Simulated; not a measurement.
Values are calculated unless marked as measured or tabulated.
Dynamic dipole polarisability and lines of the radium ion Ra2+, [Rn]. Code: a radial shooting solver on a logarithmic mesh with Libxc functionals. Model: scalar-relativistic Kohn-Sham, LB94 model potential, spin-unpolarised, spherical densities, finite nucleus; Fermi nuclear charge, rms radius of each element as measured or else 0.836 A^(1/3) + 0.57 fm. Time-dependent linear response with the Hartree and adiabatic LDA kernel, continuum included through the Sternheimer equations, no spin-orbit coupling, so fine structure and intercombination lines are absent. Lines are the poles of the dipole polarisability below minus the highest occupied eigenvalue, found on a grid refined at the orbital gaps; the lowest seven at most are given, and weak or close lines can be missed. The first line takes the name of the lowest orbital gap if no other gap lies below it; otherwise a line is named after a gap within 0.6 % of it, if that gap stands alone.

| photon energy (eV) | alpha (bohr^3) |
|---|---|
| 0 | 13.64 |
| 0.567 | 13.65 |
| 3.972 | 14.13 |
| 7.376 | 15.54 |
| 10.781 | 18.66 |
| 14.185 | 27.09 |
| 17.590 | 35.02 |
| 20.994 | -94.21 |
| 24.399 | -9.809 |
| 27.803 | -16.94 |
| 31.208 | -27.70 |

Lines (eV, oscillator strength): 16.509 (75.10 nm, 6p-7s), f = 0.463; 20.086 (61.73 nm, unassigned), f = 4.78; 25.604 (48.42 nm, 6p-8s), f = 0.169; 26.785 (46.29 nm, unassigned), f = 0.827; 29.067 (42.65 nm, 6p-9s), f = 0.0686; 29.617 (41.86 nm, unassigned), f = 0.266; 30.827 (40.22 nm, unassigned), f = 0.0354. Higher lines, where found, are left out when the end of the mesh affects them. Those listed give 83 % of the static polarisability (sum of f/w^2). Orbital energy gaps for comparison: 6p-7s 16.390 eV; 6p-6d 17.212 eV; 6p-8s 25.564 eV; 6p-7d 26.185 eV; 6p-9s 29.050 eV. At laser wavelengths: 1550 nm 13.66, 1064 nm 13.68, 780 nm 13.72, 532 nm 13.81, 355 nm 14.02, 266 nm 14.33, 193 nm 15.03 bohr^3.

The run behind this took 13 s on one thread (processor not recorded).
